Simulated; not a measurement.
The numbers below are computed, except where a source is named.
The radium ion Ra2+, [Rn]. Level of theory: non-relativistic Kohn-Sham, PBE, spin-polarised, spherical densities, point nucleus (a radial shooting solver on a logarithmic mesh with Libxc functionals). Every spin shell is full or empty, so the densities are truly spherical. Functionals are evaluated on that one density, not self-consistently. Rank these orbital-free kinetic functionals by their error against the exact value of the orbitals, and give that value: Thomas-Fermi, von Weizsacker, TF + vW, TF + vW/5, LC94, APBEK, revAPBEK, LKT, PG1.

Answer. Exact: 23092.8 hartree. From best to worst, with 100 (|E| - |E exact|)/|E exact| (equal figures are ties): LC94 +0.04, APBEK +0.06, revAPBEK +0.19, TF + vW/5 +2.40, Thomas-Fermi -4.46, PG1 +11.97, LKT +15.36, TF + vW +29.82, von Weizsacker -65.72.

The run behind this took 0.26 s of wall time on one thread (processor not recorded).
